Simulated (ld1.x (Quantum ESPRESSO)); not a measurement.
## Ti: excitation energies, all-electron against PAW

```json
{
  "Element": "Ti",
  "Generator": "ld1.x (Quantum ESPRESSO) 7.5",
  "Type": "PAW",
  "Functional": "LDA (PZ)",
  "Relativity": "scalar-relativistic",
  "Frozen core": "[Ne]",
  "Valence charge": "12",
  "Reference configuration": "3s2 3p6 3d3 4s1 4p0",
  "Partial waves": "3s (bound): rcut 1.60, rcutus 1.80 bohr; 4s (bound): rcut 1.60, rcutus 1.80 bohr; 3p (bound): rcut 1.60, rcutus 2.20 bohr; 4p (bound, empty): rcut 1.60, rcutus 2.20 bohr; 3d (bound): rcut 1.40, rcutus 1.90 bohr; 3d channel at 2.15 Ry: rcut 1.40, rcutus 1.90 bohr",
  "Local potential": "all-electron potential smoothed inside 1.85 bohr (lloc = -1)",
  "Core correction": "a·sin(br)/r model core, default radius (ld1.x builds one for every PAW set, though the input has nlcc=.false.)",
  "Augmentation charge": "PSQ, inside the norm-conserving radii"
}
```

Energies are relative to the spin-unpolarised reference configuration 3s2 3p6 3d3 4s1 4p0; without spin polarisation the order of configurations can differ from experiment. Not all tests gave a result: test run stopped at test 5 of 9 (negative rho), 1 before it not solved. Left out of the table: 3s2 3p6 3d1 4s0 4p0 (solver errors, printed error -830 eV).

Its overlap operator is not positive definite in a basis up to 400 Ry (lowest eigenvalue s -0.35), so the file is unfit for use: the generalised eigenproblem breaks down once the basis is large enough, and its test numbers describe a broken file.

```tsv
valence configuration	charge	ΔE all-electron (eV)	error AE − PS (meV)
3s2 3p6 3d2 4s2 4p0	0	-1.060	-12
3s2 3p6 3d2 4s1 4p0	+1	6.476	-9.4
3s2 3p6 3d2 4s0 4p0	+2	20.276	-9.3
```

Levels in the configuration 3s2 3p6 3d2 4s2 4p0:

| level | all-electron (eV) | pseudo (eV) |
| --- | --- | --- |
| 3s | -62.262 | -62.312 |
| 3p | -38.785 | -38.844 |
| 3d | -4.463 | -4.495 |
| 4s | -4.600 | -4.597 |

The ghost test of this file was not conclusive.

The calculation behind this took 1.8 s on one thread (processor not recorded).
